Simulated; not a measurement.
Problem. Pu4+, configuration [Rn] 5f4. Method: scalar-relativistic Kohn-Sham, HCTH/407, spin-polarised, spherical densities, point nucleus; open shells are filled with parallel spins first (spin-orbit coupling, left out, can overturn this in heavy ions); computed with a radial shooting solver on a logarithmic mesh with Libxc functionals. Some entries of the table are withheld. Estimate them.

orbital,occ.,eigenvalue (Ry),<r> (bohr),<1/r> (bohr^-1)
1s down,1,-8997.929,0.01320,128.0
1s up,1,-8997.929,0.01320,128.0
2s up,1,-1700.034,0.05543,30.16
2s down,1,-1700.033,0.05543,30.16
2p up,3,-1401.323,0.05199,24.83
2p down,3,-1401.322,0.05199,24.83
3s up,1,-434.8980,0.1431,11.09
3s down,1,-434.8610,0.1431,11.09
3p up,3,-352.4564,0.1479,9.599
3p down,3,-352.4178,0.1479,9.600
3d up,5,-283.6443,0.1346,8.887
3d down,5,-283.6137,0.1346,8.887
4s up,1,-114.6874,0.3089,4.850
4s down,1,-114.6627,0.3090,4.849
4p up,3,-87.77473,0.3338,4.237
4p down,3,-87.75380,0.3338,4.237
4d up,5,-61.63109,0.3458,3.830
4d down,5,-61.60806,0.3457,3.830
4f up,7,-34.19741,0.3397,3.491
4f down,7,-34.16143,0.3396,3.491
5s up,1,-28.24200,0.6383,2.203
5s down,1,-28.11819,0.6369,2.210
5p up,3,-19.82459,0.7194,1.894
5p down,3,-19.65881,0.7173,1.901
5d up,5,-11.19411,0.8372,1.583
5d down,5,-10.98626,0.8346,1.590
6s up,1,-6.72780,1.369,0.9671
6s down,1,-6.51855,1.380,0.9569
6p up,3,-4.57016,1.642,0.7885
6p down,3,-4.41904,1.668,0.7736
5f up,4,-3.32347,1.206,1.081
5f down,0,-3.10632,1.227,1.070
6d up,0,-2.50960,2.233,0.5692
6d down,0,-2.44573,2.286,0.5519
7s up,0,(1),(2),0.4352
7s down,0,(3),(4),0.4327
7p up,0,-1.77403,3.503,0.3628
7p down,0,-1.74642,3.471,0.3684

Solution. 
(1) 7s up eigenvalue (Ry): -2.33175
(2) 7s up <r> (bohr): 2.933
(3) 7s down eigenvalue (Ry): -2.30946
(4) 7s down <r> (bohr): 2.944

The run behind this took 0.42 s on one thread (processor not recorded).
